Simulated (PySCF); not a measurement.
Isomers of C4H6F3O2P.

All values: PBE0/pcSseg-1 (PySCF) at GFN2-xTB geometries, gas phase, one conformer each.

Question: Rank by the highest Hirshfeld charge on any atom, highest value first.
A. `[CH3:1][C:2](=[O:3])[P@:4]([CH3:5])(=[O:6])[C:7]([F:8])([F:9])[F:10]` with C1–C2–P4–C5 166°
B. `[CH2:1]=[C:2]([CH3:3])[P@@:4](=[O:5])([OH:6])[C:7]([F:8])([F:9])[F:10]` with C1–C2–P4–O5 -146°, C2–P4–O6–H -138°
C. `[CH2:1]=[CH:2][P@:3](=[O:4])([OH:5])[CH2:6][C:7]([F:8])([F:9])[F:10]` with C1–C2–P3–O4 -11°, C2–P3–O5–H 133°, C2–P3–C6–C7 77°

Answer: C (+0.474 e), B (+0.450 e), A (+0.400 e).

All values together:

```csv
SMILES,μ (D),HOMO (eV),LUMO (eV),lowest IAO charge (e),highest IAO charge (e),lowest Hirshfeld charge (e),highest Hirshfeld charge (e)
O=[P@@](O)(C1CC1)C(F)(F)F,3.57,-8.46,0.45,-0.886 (O),+1.679 (P),-0.389 (O),+0.452 (P)
C=C[P@](=O)(O)CC(F)(F)F,1.48,-8.38,-1.02,-0.913 (O),+1.709 (P),-0.396 (O),+0.474 (P)
CC(=O)[P@](C)(=O)C(F)(F)F,1.56,-7.63,-2.02,-0.894 (O),+1.403 (P),-0.382 (O),+0.400 (P)
C=C(C)[P@@](=O)(O)C(F)(F)F,3.17,-8.48,-1.14,-0.888 (O),+1.664 (P),-0.381 (O),+0.450 (P)
C=CC[P@@](=O)(O)C(F)(F)F,2.71,-7.93,-0.42,-0.886 (O),+1.673 (P),-0.385 (O),+0.455 (P)
CC[P@](=O)(O)C(F)=C(F)F,2.51,-7.79,-0.33,-0.899 (O),+1.695 (P),-0.393 (O),+0.464 (P)
```

Conformers: `[O:1]=[P@@:2]([OH:3])([CH:4]1[CH2:5][CH2:6]1)[C:7]([F:8])([F:9])[F:10]` with O1–P2–O3–H -9°, O1–P2–C4–C5 -161°; `[CH2:1]=[CH:2][P@:3](=[O:4])([OH:5])[CH2:6][C:7]([F:8])([F:9])[F:10]` with C1–C2–P3–O4 -11°, C2–P3–O5–H 133°, C2–P3–C6–C7 77°; `[CH3:1][C:2](=[O:3])[P@:4]([CH3:5])(=[O:6])[C:7]([F:8])([F:9])[F:10]` with C1–C2–P4–C5 166°; `[CH2:1]=[C:2]([CH3:3])[P@@:4](=[O:5])([OH:6])[C:7]([F:8])([F:9])[F:10]` with C1–C2–P4–O5 -146°, C2–P4–O6–H -138°; `[CH2:1]=[CH:2][CH2:3][P@@:4](=[O:5])([OH:6])[C:7]([F:8])([F:9])[F:10]` with C1–C2–C3–P4 112°, C2–C3–P4–O5 63°, C3–P4–O6–H -148°; `[CH3:1][CH2:2][P@:3](=[O:4])([OH:5])[C:6]([F:7])=[C:8]([F:9])[F:10]` with C1–C2–P3–O4 51°, C2–P3–O5–H 147°, C2–P3–C6–F7 127°.

Run times: 6 timed runs behind this (PBE0/pcSseg-1 NMR shielding; inputs of 16 atoms) needed 24 to 93 s of wall time each (median 42 s), on one thread of various AMD EPYC and Arm Neoverse processors (where recorded). Some hosts were shared with other jobs, which can slow a run.
